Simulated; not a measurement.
Reactions of `F[SiH2]I`.

Gas-phase electronic energies from the program, PBE0-D4/def2-TZVP geometries. CBS: MP2 limit from def2 TZ/QZ plus the TZ coupled-cluster correction, frozen cores. This one scheme is used for every species, atoms too. DFT in def2-TZVPP. Open shells (•) are unrestricted, without spin–orbit coupling. Spin–orbit coupling would lower the free atoms: a little for F, Si; strongly for I. Elements past krypton have def2 core potentials. Bonds to I, Mg, Se are less sure, by a few kJ/mol each and by 10 to 20 or more in all where they break to atoms, as the def2 sets lack core-valence functions. Scalar relativity is left out up to krypton. Each species was taken in one conformer, which may not be the lowest.

| reaction | HF/CBS(def2) (kJ/mol) | ωB97M-V (kJ/mol) | PBE-D4 (kJ/mol) | ωB97X-V (kJ/mol) | CCSD(T)/CBS(def2) (kJ/mol) |
| --- | --- | --- | --- | --- | --- |
| `F[SiH2]I` + `[SiH3]`• → `F[SiH]I`• + SiH₄ | 4 | -3 | -10 | -3 | 1 |
| `F[SiH2]I` + `[SiH3]N[SiH3]` → `F[SiH2]N([SiH3])[SiH3]` + HI | 10 | 4 | 12 | 5 | 6 |
| `F[SiH2]I` → `FI` + `[SiH2]` | 610 | 599 | 589 | 609 | 611 |
| `F[SiH2]I` + `OC(O)F` → `OC(F)O[SiH2]F` + HI | -35 | -27 | -13 | -27 | -23 |
| `F[SiH2]I` → HI + `F[SiH]` | 283 | 279 | 284 | 294 | 291 |
| `F[SiH2]I` + `CB(O)C=[Se]` → `CB(O)[SiH2]I` + `FC=[Se]` | 247 | 226 | 197 | 218 | 237 |
| `F[SiH2]I` + H₂O → `O[SiH2]I` + H–F | 42 | 36 | 34 | 37 | 36 |
| `F[SiH2]I` + `[NH2][Mg][SH]` → `F[SiH](S)I` + `[NH2][MgH]` | 87 | 65 | 59 | 67 | 72 |
| `F[SiH2]I` → F• + 2 H• + I• + Si• | 1158 | 1530 | 1533 | 1541 | 1555 |
| `F[SiH2]I` + `O=C(O)O[SiH3]` → `O=C(O[SiH3])[SiH2]F` + `OI` | 286 | 255 | 240 | 256 | 248 |

Largest T1 diagnostic: 0.016, for `FC=[Se]`.

Wall times of runs on species here (2 to 13 atoms): PBE-D4/def2-TZVPP single point (24 runs), 0.2 to 12 s each; PBE0-D4/def2-TZVP vibrational analysis (20 runs), 0.8 s to 3.6 min each. They ran on 2 to 4 threads of various AMD EPYC, Arm Neoverse and Intel Xeon processors (where recorded). Some hosts were shared, so the times are rough. The program was a development build.
